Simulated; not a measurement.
Computed with an electronic-structure code on PBE0-D4/def2-TZVP structures; ΔE is electronic, products minus reactants. CCSD(T)/CBS adds triple-zeta CCSD(T) − MP2 to the extrapolated MP2 energy (def2 sets, frozen cores). This one scheme is used for every species. Functionals use def2-TZVPP. B3LYP here is the variant with VWN-RPA as its local correlation; programs differ in this. One conformer a species, not always the lowest.

Consider the hydrogenolysis of a B–Si bond: `[SiH3]BB1CC1` + H₂ → `BB1CC1` + SiH₄.

| level | ΔE (kJ/mol) | difference from CCSD(T)/CBS |
| --- | --- | --- |
| PBE-D4 | -4.4 | 15.5 |
| r2SCAN-D4 | -11.4 | 8.5 |
| PBE0-D4 | -13.1 | 6.8 |
| B3LYP-D4 | -21.1 | -1.2 |
| ωB97X-V | -25.5 | -5.6 |
| B2PLYP | -28.0 | -8.1 |
| PBE | -10.5 | 9.4 |
| r2SCAN | -13.2 | 6.7 |
| PBE0 | -18.7 | 1.2 |
| HF/def2-TZVPP | -59.1 | -39.2 |
| SCS-MP2/def2-TZVPP | -30.3 | -10.4 |
| CCSD/def2-TZVPP | -29.4 | -9.5 |
| HF/def2-QZVPP | -59.3 | -39.4 |
| MP2/def2-QZVPP | -20.6 | -0.7 |
| HF/CBS(def2) | -59.4 | -39.5 |
| MP2/CBS(def2) | -19.5 | 0.4 |
| CCSD(T)/CBS | -19.9 | 0 |

Largest T1 diagnostic among the species: 0.016.

From PBE to PBE0 (25 % exact exchange), in def2-TZVPP and without D4, ΔE moves by −8.2 kJ/mol. The D4 term adds +9.7 kJ/mol with B3LYP and +5.6 kJ/mol with PBE0; it sums over pairs of atoms, weighted by their polarisabilities, and B3LYP, whose exchange is more repulsive, gets the larger term.

CCSD(T)/CBS has its own doubt, a few kJ/mol and more with outer-core shells, so smaller differences from it don't rank the levels.

Wall-clock times of runs on species here (2 to 13 atoms): PBE0-D4/def2-TZVPP single point (4 runs), 0.05 to 3 s each; r2SCAN-D4/def2-TZVPP single point (4 runs), 0.2 to 4.9 s each; PBE0-D4/def2-TZVP relaxation (4 runs), 0.15 to 40 s each; MP2/def2-QZVPP single point (2 runs), 22 to 28 s each. They ran on 2 to 4 threads of AMD EPYC 7B13 or Arm Neoverse V2 (where recorded). Some hosts were shared with other jobs. The program was a development build.
